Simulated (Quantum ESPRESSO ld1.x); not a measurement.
The aim is the lawrencium ion Lr+ in [Rn] 5f14 7s2. What will ld1.x (Quantum ESPRESSO 7.5) do with this input?

```
 &input
    zed=103.0,
    iswitch=1,
    rel=1,
    lsd=1,
    dft='PW91',
    config='[Rn] 5f14 7s2',
    verbosity='high',
    prefix='ld1',
    max_out_wfc=37,
    file_charge='ld1.rho',
 /
```

Answer. Silently wrong. The run ends normally, but in this build (ld1.x 7.5) Etot and Exc of a spin-polarised run lack the gradient corrections of exchange and correlation and come out near their LSDA values (nitrogen, PBE: -54.132 hartree against -54.536 from two other codes). The eigenvalues and orbitals are those of the GGA; the energies must not be used.

Output (excerpt):

```
     Program LD1 v.7.5 starts

     --------------------------- All-electron run ----------------------------

     scalar relativistic calculation

     atomic number is103.00
     dft =PW91   lsd =1 sic =0 latt =0  beta=0.20 tr2=1.0E-14
     Exchange-correlation= PW91
                           (   1   4   2   2   0   0   0)
     mesh =2155 r(mesh) =  99.21319 a.u. xmin = -8.00 dx = 0.00800
     1 Ry =  13.60569312 eV, c = 137.03599908

     n l     nl                  e(Ry)          e(Ha)          e(eV)
     1 0     1S 1( 1.00)  -11345.915344771   -5672.957672385-154369.0423804
     2 0     2S 1( 1.00)   -2220.407616611   -1110.203808306 -30210.1846396
     2 1     2P 1( 3.00)   -1752.002554560    -876.001277280 -23837.2091080
     3 0     3S 1( 1.00)    -580.332593616    -290.166296808  -7895.8271780
     3 1     3P 1( 3.00)    -453.742513828    -226.871256914  -6173.4814000
     4 0     4S 1( 1.00)    -157.584420032     -78.792210016  -2144.0452599
     4 1     4P 1( 3.00)    -116.530223557     -58.265111779  -1585.4744613
     3 2     3D 1( 5.00)    -364.202270376    -182.101135188  -4955.2243254
     5 0     5S 1( 1.00)     -37.326277709     -18.663138855   -507.8498799
     5 1     5P 1( 3.00)     -24.061495872     -12.030747936   -327.3733289
     4 2     4D 1( 5.00)     -82.403022152     -41.201511076  -1121.1502318
     6 0     6S 1( 1.00)      -5.818160010      -2.909080005    -79.1600996
     5 2     5D 1( 5.00)     -12.205244068      -6.102622034   -166.0608053
     4 3     4F 1( 7.00)     -48.563902394     -24.281951197   -660.7455528
     6 1     6P 1( 3.00)      -2.778887968      -1.389443984    -37.8086969
     5 3     5F 1( 7.00)      -1.453325195      -0.726662598    -19.7734966
     7 0     7S 1( 1.00)      -0.848017731      -0.424008866    -11.5378690
     1 0     1S 2( 1.00)  -11345.915344771   -5672.957672385-154369.0423804
     2 0     2S 2( 1.00)   -2220.407616611   -1110.203808306 -30210.1846396
     2 1     2P 2( 3.00)   -1752.002554560    -876.001277280 -23837.2091080
     3 0     3S 2( 1.00)    -580.332593616    -290.166296808  -7895.8271780
     3 1     3P 2( 3.00)    -453.742513828    -226.871256914  -6173.4814000
     4 0     4S 2( 1.00)    -157.584420032     -78.792210016  -2144.0452599
     4 1     4P 2( 3.00)    -116.530223557     -58.265111779  -1585.4744613
     3 2     3D 2( 5.00)    -364.202270376    -182.101135188  -4955.2243254
     5 0     5S 2( 1.00)     -37.326277709     -18.663138855   -507.8498799
     5 1     5P 2( 3.00)     -24.061495872     -12.030747936   -327.3733289
     4 2     4D 2( 5.00)     -82.403022152     -41.201511076  -1121.1502318
     6 0     6S 2( 1.00)      -5.818160010      -2.909080005    -79.1600996
     5 2     5D 2( 5.00)     -12.205244068      -6.102622034   -166.0608053
     4 3     4F 2( 7.00)     -48.563902394     -24.281951197   -660.7455528
     6 1     6P 2( 3.00)      -2.778887968      -1.389443984    -37.8086969
     5 3     5F 2( 7.00)      -1.453325195      -0.726662598    -19.7734966
     7 0     7S 2( 1.00)      -0.848017731      -0.424008866    -11.5378690

     final scf error:  4.0E-15 reached in  38 iterations

     Etot =  -75062.950606 Ry,  -37531.475303 Ha,-1021283.470856 eV
     Total magnetization:    0.00 Bohr mag.

     Ekin =   94108.876667 Ry,   47054.438333 Ha, 1280416.496080 eV
     Encl = -195426.597618 Ry,  -97713.298809 Ha,-2658914.315258 eV
     Eh   =   27384.615076 Ry,   13692.307538 Ha,  372586.669020 eV
     Exc  =   -1129.844732 Ry,    -564.922366 Ha,  -15372.320699 eV
```

Run on one thread of a shared host, so times are rough (Intel(R) Xeon(R) Processor @ 2.60GHz): 1.2 s of CPU time, 2.7 s wall, 38 iterations on 2155 mesh points, peak memory 30 MiB.
